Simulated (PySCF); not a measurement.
Radial density of Pu⁺ (plutonium, charge +1)

TPSS, [Rn] 5f6 6d1, one real determinant (an excited configuration). Calculation: PySCF 2.14, in cc-pVDZ-X2C; scalar relativity by spin-free X2C-1e.

```csv
r (bohr),4πr²ρ (e/bohr),4πr²(ρα − ρβ)
0.0110,132.9,0.0007
0.0186,120.9,0.0017
0.0312,170.8,0.0034
0.0525,169.5,0.0107
0.0883,158.2,0.1080
0.149,150.1,0.6402
0.250,124.4,1.1306
0.420,71.42,0.0061
0.707,39.65,3.1801
1.19,16.17,4.6208
2.00,5.923,1.7742
3.36,0.7072,0.4413
5.66,0.05640,0.0542
9.52,0.0004556,0.0004
```

Densities and radii are taken from the X2C orbitals without a picture-change correction, which distorts them close to the nucleus.

⟨L²⟩ = 18.09 against 30 for a pure H term, so this real determinant mixes terms. Spin-orbit coupling, absent here, splits the open shell strongly.
